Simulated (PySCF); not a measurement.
Match the calculated data to a structure.

All candidates are C3H7FOSi.

| technique | computed result |
| --- | --- |
| Triplet | lowest triplet excitation (Tamm–Dancoff): 6.73 eV [TDA CAM-B3LYP/def2-SVPD] |
| Polarisability | 63.1 au [CAM-B3LYP/def2-SVPD] |
| Rotational structure | rotational constants A, B, C: 3.873, 3.060, 2.131 GHz [PBE0-D3(BJ)/def2-SVP] |
| UV, strongest line | among the 10 lowest singlet transitions: S7 at 8.47 eV (146 nm, f = 0.049) [TDDFT CAM-B3LYP/def2-SVPD] |
| Dipole | 1.89 D [CAM-B3LYP/def2-SVPD] |
| 13C NMR | chemical shifts (computed TMS as zero) by class: 88.7 (1 C), 68.1 (1 C), 39.1 (1 C) ppm [GIAO PBE0/pcSseg-1] |
| XPS | Si2p3/2 107.4, C1s 291.1, C1s 292.3, C1s 292.5, O1s 538.0, F1s 692.2, Si1s 1847.2 eV [ΔSCF SCAN, pcX-2 on the ionised atom, pcseg-1 elsewhere, spin-free X2C, 2p3/2 from a spin–orbit splitting computed afterwards within the 2p shell] |
| UV, first state | lowest singlet excitation: 7.08 eV (175 nm, f = 0.005) [TDDFT CAM-B3LYP/def2-SVPD] |

The electronic properties come from PySCF, for the isolated species, density fitting. Levels stand in brackets. The structure is a single PBE0-D3(BJ)/def2-SVP conformer in the gas phase; no vibrational or solvent corrections. Each NMR value is the plain mean over a class of atoms that symmetry, rotation or inversion makes alike.

**Question.** Which candidate is it?
A. `F[C@@H]1CCO[SiH2]1`
B. `F[Si@H]1CCCO1`
C. `CO[C@@H]1[SiH2][C@H]1F`
D. `FC/C=C\O[SiH3]`

**Answer.** A. It is `F[C@@H]1CCO[SiH2]1`. Numbering: `[F:1][C@@H:2]1[CH2:3][CH2:4][O:5][SiH2:6]1`. Its formula, C3H7FOSi, gives 1 degree of unsaturation: 1 ring and 0 π bonds in the structure found. 3 carbons fall into 3 classes; from least to most shielded: sp3 C–F carbon [C2] (88.7 ppm), ring sp3 carbon bound to oxygen [C4] (68.1 ppm), ring CH2 carbon [C3] (39.1 ppm). The core levels belong to: Si2p3/2 107.4 eV, oxygen-bound silicon [Si6]; C1s 291.1 eV, ring CH2 carbon [C3]; C1s 292.3 eV, sp3 carbon bound to oxygen [C4]; C1s 292.5 eV, sp3 C–F carbon [C2]; O1s 538.0 eV, silyl ether oxygen [O5]; F1s 692.2 eV, alkyl fluorine [F1]; Si1s 1847.2 eV, oxygen-bound silicon [Si6]. The optimised geometry has point group C1 and is an asymmetric top.

The others, at the same levels:
- `CO[C@@H]1[SiH2][C@H]1F` fails: its computed 13C shifts are 79.4 (1 C), 64.1 (1 C), 59.4 (1 C) ppm, core binding energies are Si2p3/2 106.9, C1s 291.6, C1s 292.1, C1s 292.2, O1s 538.5, F1s 692.2, Si1s 1846.6 eV and lowest singlet excitation is 6.32 eV (196 nm, f = 0.073) (against 7.08 eV).
- `FC/C=C\O[SiH3]` fails: its computed 13C shifts are 149.8 (1 C), 114.7 (1 C), 75.6 (1 C) ppm, core binding energies are Si2p3/2 108.0, C1s 290.2, C1s 292.3, C1s 292.9, O1s 538.8, F1s 691.9, Si1s 1847.8 eV and lowest singlet excitation is 6.18 eV (201 nm, f = 0.007) (against 7.08 eV).
- `F[Si@H]1CCCO1` fails: its computed 13C shifts are 68.8 (1 C), 29.6 (1 C), 10.7 (1 C) ppm, core binding energies are Si2p3/2 108.0, C1s 290.6, C1s 291.1, C1s 292.4, O1s 538.1, F1s 692.2, Si1s 1848.1 eV and lowest singlet excitation is 7.91 eV (157 nm, f = 0.005) (against 7.08 eV).

Each candidate is one conformer, not necessarily the lowest. Dipoles, sizes and rotational constants follow the conformer. The torsions of the flexible species, by atom-mapped SMILES:
- `[CH3:1][O:2][C@@H:3]1[SiH2:4][C@H:5]1[F:6]`: C1–O2–C3–Si4 158°
- `[F:1][CH2:2]/[CH:3]=[CH:4]\[O:5][SiH3:6]`: F1–C2–C3–C4 125°, C3–C4–O5–Si6 -161°

The conformers of `F[C@@H]1CCO[SiH2]1` and `F[Si@H]1CCCO1` aren't listed.

Cost: 13 timed runs behind this (inputs of 13 atoms) took 17 s to 2.8 min of wall time each (median 52 s), on one thread of Arm Neoverse N1 or Arm Neoverse V1. Of these: PBE0/pcSseg-1 NMR shielding (4 runs), 17 to 33 s each; PBE0-D3(BJ)/def2-SVP geometry optimisation, 52 s; TDDFT CAM-B3LYP/def2-SVPD (4 runs), 1.7 to 2.8 min each. This isn't a like-for-like benchmark. The hosts were shared with other jobs.
